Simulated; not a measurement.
Reactions of C$_{6}$H$_{16}$Sn, SMILES `C[CH](C)[SnH2][CH](C)C`.

Computed with an electronic-structure code on PBE0-D4/def2-TZVP structures; ΔE is electronic, products minus reactants. CCSD(T)/CBS adds triple-zeta CCSD(T) − MP2 to the extrapolated MP2 energy (def2 sets, frozen cores). This one scheme is used for every species, atoms too. Functionals use def2-TZVPP. Open shells (•) are unrestricted, without spin–orbit coupling. Spin–orbit coupling would lower the free atoms: a little for C; strongly for Sn. Elements past krypton have def2 core potentials. Bonds to Cd, Hf, In, Sn are less sure, by a few kJ/mol each and by 10 to 20 or more in all where they break to atoms, as the def2 sets lack core-valence functions. One conformer a species, not always the lowest.

```
                                                                                                 reaction  CCSD(T)/CBS(def2) (kcal/mol)
                                                     `C[CH](C)[SnH2][CH](C)C` → `C[CH](C)[SnH3]` + `C=CC`                             ?
                      `C[CH](C)[SnH2][CH](C)C` + `[NH2][Cd][OH]` → `CC(C)[O][Cd][NH2]` + `C[CH](C)[SnH3]`                          11.5
                                                   `C[CH](C)[SnH2][CH](C)C` → `C[CH](C)[Sn][CH](C)C` + H₂                          23.0
`C[CH](C)[SnH2][CH](C)C` + `[NH2][Hf]([F])([Cl])[Cl]` → `CC(C)[NH][Hf]([F])([Cl])[Cl]` + `C[CH](C)[SnH3]`                           7.3
                                           `C[CH](C)[SnH2][CH](C)C` + `CC` → `C[CH](C)[SnH3]` + `CCC(C)C`                           3.2
                `C[CH](C)[SnH2][CH](C)C` + `CC(C)CCC(C)C` → `C[CH](C)[SnH]([CH](C)C)[CH](C)C` + `CCC(C)C`                          -3.7
               `C[CH](C)[SnH2][CH](C)C` + `C[O][InH][CH3]` → `C[CH](C)[SnH3]` + `C[O][In]([CH3])[CH](C)C`                           1.0
                                                            `C[CH](C)[SnH2][CH](C)C` → 6 C• + 16 H• + Sn•                             ?
                           `C[CH](C)[SnH2][CH](C)C` + `O[SiH](F)F` → `CC(C)O[SiH](F)F` + `C[CH](C)[SnH3]`                             ?
                                         `C[CH](C)[SnH2][CH](C)C` + `C#N` → `CC(C)C#N` + `C[CH](C)[SnH3]`                          -4.6
```

Question: Fill in the missing values. (An estimate is asked.)

Answer: Computed: `C[CH](C)[SnH2][CH](C)C` → `C[CH](C)[SnH3]` + `C=CC`: +27.4 kcal/mol; `C[CH](C)[SnH2][CH](C)C` → 6 C• + 16 H• + Sn•: +2038.4 kcal/mol; `C[CH](C)[SnH2][CH](C)C` + `O[SiH](F)F` → `CC(C)O[SiH](F)F` + `C[CH](C)[SnH3]`: +11.9 kcal/mol.

Largest T1 diagnostic: 0.016, for `[NH2][Cd][OH]`.

Wall times of runs on species here (2 to 32 atoms): PBE0-D4/def2-TZVPP single point (19 runs), 0.05 to 21 s each on 2 to 11 threads, plus one NVIDIA H100 GPU for 9 of the runs; PBE0-D4/def2-TZVP relaxation (19 runs), 0.15 to 75 s each on 2 to 11 threads, plus one NVIDIA H100 GPU for 9 of the runs; CCSD(T)/def2-TZVPP single point (19 runs), 0.1 s to 4.6 min each on 2 to 11 threads, plus one NVIDIA H100 GPU for 10 of the runs; PBE0-D4/def2-TZVP vibrational analysis (12 runs), 0.15 s to 3.1 min each on 2 to 4 threads, plus one NVIDIA H100 GPU for 2 of the runs. They ran on various AMD EPYC, Arm Neoverse and Intel Xeon processors (where recorded). Some hosts and some GPUs were shared with other jobs. The program was a development build.
